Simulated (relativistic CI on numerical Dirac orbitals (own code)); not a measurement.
# Radial parameters of No⁹⁵⁺

These numbers are calculated, not measured: Dirac-Coulomb-Breit CI, KLI orbitals optimised for each configuration, QED by a radiative potential, unscaled Slater integrals (own radial code, finite nucleus).

Slater integrals F^k, G^k are unscaled and averaged over j, outside the closed core 1s2; ζ comes from projecting the Hamiltonian with its Breit term on Σ l·s of the shell.

- 2s2.2p3: F^2(2p,2p) = 2.0374e+06, ζ(2p) = 3.6349e+07 cm⁻¹; <r>(2p) = 0.04435, <r^2>(2p) = 0.002453 (bohr units).
- 2s.2p4: F^2(2p,2p) = 2.0365e+06, G^1(2s,2p) = 2.3133e+06, ζ(2p) = 3.6334e+07 cm⁻¹; <r>(2s) = 0.04674, <r^2>(2s) = 0.002658, <r>(2p) = 0.04437, <r^2>(2p) = 0.002455 (bohr units).
- 2p5: ζ(2p) = 3.6319e+07 cm⁻¹; <r>(2p) = 0.0444, <r^2>(2p) = 0.002459 (bohr units).

Averages of the first 10 configurations, taken without configuration mixing, which lowers the lowest level and can move excited configurations by several eV; other configurations of the list can lie among them:

| Configuration | Parity | States | Average energy above the lowest level (eV) |
| --- | --- | --- | --- |
| 2s2.2p3 | odd | 20 | 6730.5 |
| 2s.2p4 | even | 30 | 11859.9 |
| 2p5 | odd | 6 | 17087.5 |
| 2s2.2p2.3s | even | 30 | 25294.6 |
| 2s2.2p2.3p | odd | 90 | 26800.5 |
| 2s2.2p2.3d | even | 150 | 27861.2 |
| 2p4.3s | even | 30 | 35573.3 |
| 2p4.3p | odd | 90 | 37055.6 |
| 2p4.3d | even | 150 | 38118.6 |
| 2s.2p3.3s | odd | 80 | 30384.6 |

The calculation behind this took 1.2 s of wall time on one thread (processor not recorded).
